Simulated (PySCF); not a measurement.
The aim was a calculation of rubidium atom (Rb), doublet (all electrons, no relativity) with HF/3-21G run with PySCF.

The PySCF input:
```python
from pyscf import gto, scf

mol = gto.M(
    atom='''
Rb    0.00000000    0.00000000    0.00000000
Rb    0.00000000    0.00000000    0.00000000
''',
    basis='3-21g',
    charge=0,
    spin=1,
    verbose=3,
)

mf = scf.UHF(mol)
mf.kernel()
```

It wrote (shortened):

```
Traceback (most recent call last):
  File "input.py", line 3, in <module>
  File "site-packages/pyscf/gto/mole.py", line 119, in M
  File "site-packages/pyscf/gto/mole.py", line 2604, in build
  File "site-packages/pyscf/gto/mole.py", line 2392, in nelec
RuntimeError: Electron number 74 and spin 1 are not consistent
Note mol.spin = 2S = Nalpha - Nbeta, not 2S+1
```

Task: Why isn't this the intended calculation, and what should change?

Result: The line of atom 1 was pasted twice. The run stops with an error: `RuntimeError: Electron number 74 and spin 1 are not consistent`. Mend: delete the second copy.
```diff
     atom='''
-Rb    0.00000000    0.00000000    0.00000000
-Rb    0.00000000    0.00000000    0.00000000
+Rb    0.000000    0.000000    0.000000
 ''',
```
The mended run converges to -2924.70416 Eh.
